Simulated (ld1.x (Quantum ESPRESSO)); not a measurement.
# Logarithmic derivatives: Pd (Z = 46), PAW

Pd (Z = 46), PAW, made with ld1.x (Quantum ESPRESSO) 7.5 (LDA (PZ), scalar-relativistic). Core [Ar] 3d10 4s2, reference 4p6 4d10 5s0 5p0. Waves: 5s (bound, empty): rcut 2.05, rcutus 2.35 bohr; 5s channel at 0.55 Ry: rcut 2.05, rcutus 2.35 bohr; 4p (bound): rcut 1.45, rcutus 1.95 bohr; 5p (bound, empty): rcut 1.45, rcutus 1.95 bohr; 4d (bound): rcut 1.00, rcutus 1.40 bohr; 4d channel at 4.45 Ry: rcut 1.00, rcutus 1.40 bohr. Local part: all-electron potential smoothed inside 1.15 bohr (lloc = -1). Core correction: a·sin(br)/r model core, default radius (core density twice the valence density). Augmentation charge: PSQ, inside the norm-conserving radii.

The phase is arctan(r·u′/u) with u = r·R(r), unwrapped; energies in Ry, scanned from -6 to 5 Ry. A pole is an energy at which the radial function vanishes at the test radius. The pseudo phase is shifted by a multiple of π to meet the all-electron one at the reference energy, and phase errors are pseudo minus all-electron; the curves can meet again beyond the range given. Levels narrower than the energy grid can be missing from the lists of poles.

| channel | radius (bohr) | reference energy (Ry) | poles, all-electron | poles, pseudo | unbroken range about the reference energy with phases within 0.05 rad | phase error 1 Ry above the reference energy (rad) |
| --- | --- | --- | --- | --- | --- | --- |
| s | 2.56 | -0.27 | 2.30 | 2.28, 4.92 | below 3.8 | -0.000 |
| p | 2.56 | -0.03 | -3.73, 3.59 | -3.75, 2.85 | -3.6 to 0.8 | -0.063 |
| d | 2.56 | -0.32 | 0.01 | 0.01 | the whole range | +0.000 |

Note: ghost state, extra bound levels that the all-electron valence spectrum of the same l lacks: s at -366.7 eV (p not tested). A true bound ghost makes a file unfit for plane-wave use. Its overlap operator is not positive definite in a basis up to 400 Ry (lowest eigenvalue p -0.51), so the file is unfit for use: the generalised eigenproblem breaks down once the basis is large enough, and its test numbers describe a broken file.

Phases in the d channel:

| E (Ry) | all-electron | pseudo |
| --- | --- | --- |
| -6.00 | 1.413 | 1.413 |
| -5.74 | 1.410 | 1.410 |
| -5.48 | 1.406 | 1.406 |
| -5.22 | 1.402 | 1.402 |
| -4.96 | 1.398 | 1.398 |
| -4.70 | 1.393 | 1.393 |
| -4.44 | 1.388 | 1.388 |
| -4.18 | 1.383 | 1.383 |
| -3.92 | 1.377 | 1.377 |
| -3.66 | 1.370 | 1.370 |
| -3.40 | 1.362 | 1.362 |
| -3.14 | 1.354 | 1.354 |
| -2.88 | 1.344 | 1.344 |
| -2.62 | 1.332 | 1.332 |
| -2.36 | 1.319 | 1.319 |
| -2.10 | 1.302 | 1.302 |
| -1.84 | 1.280 | 1.280 |
| -1.58 | 1.252 | 1.252 |
| -1.32 | 1.210 | 1.210 |
| -1.06 | 1.139 | 1.139 |
| -0.80 | 0.985 | 0.985 |
| -0.54 | 0.385 | 0.385 |
| -0.28 | -1.159 | -1.159 |
| -0.02 | -1.549 | -1.549 |
| 0.24 | -1.680 | -1.680 |
| 0.50 | -1.757 | -1.757 |
| 0.76 | -1.819 | -1.818 |
| 1.02 | -1.879 | -1.879 |
| 1.28 | -1.949 | -1.949 |
| 1.54 | -2.039 | -2.039 |
| 1.80 | -2.168 | -2.168 |
| 2.06 | -2.373 | -2.372 |
| 2.32 | -2.718 | -2.717 |
| 2.58 | -3.237 | -3.236 |
| 2.84 | -3.744 | -3.743 |
| 3.10 | -4.072 | -4.072 |
| 3.36 | -4.265 | -4.265 |
| 3.62 | -4.385 | -4.385 |
| 3.88 | -4.466 | -4.466 |
| 4.14 | -4.524 | -4.524 |
| 4.40 | -4.567 | -4.567 |
| 4.66 | -4.602 | -4.602 |
| 4.92 | -4.631 | -4.631 |

Time and hardware: the run behind this took 1.1 s of wall time on one thread (processor not recorded).
